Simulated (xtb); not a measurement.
Here is a job for xtb.
```
$ xtb mol.xyz --gfn 2 --uhf 1 --grad --json

# file mol.xyz
10

C      0.63209058    -1.22024868     0.00213114
N     -0.64629227    -1.23442534    -0.05415938
C     -1.34250590    -0.10541752    -0.06100991
C     -0.67699484     1.10741371    -0.00646097
C      0.71176925     1.11346857     0.05449419
C      1.41491343    -0.08547821     0.06018361
H     -2.41988510    -0.18337616    -0.10983212
H     -1.23281981     2.03263606    -0.01143014
H      1.24980916     2.05081684     0.09769064
H      2.49130647    -0.11752659     0.10665885
```

Q: Estimate the dipole moment that GFN2-xTB run with xtb returns for this input.

A: 2.51 D

Q: What partial charges in atom order does GFN2-xTB give?

A: C1 -0.01, N2 -0.15, C3 0.06, C4 -0.04, C5 -0.01, C6 -0.02, H7 0.04, H8 0.04, H9 0.04, H10 0.04

Q: Estimate the total energy that GFN2-xTB returns for this input.

A: -15.5508 Eh
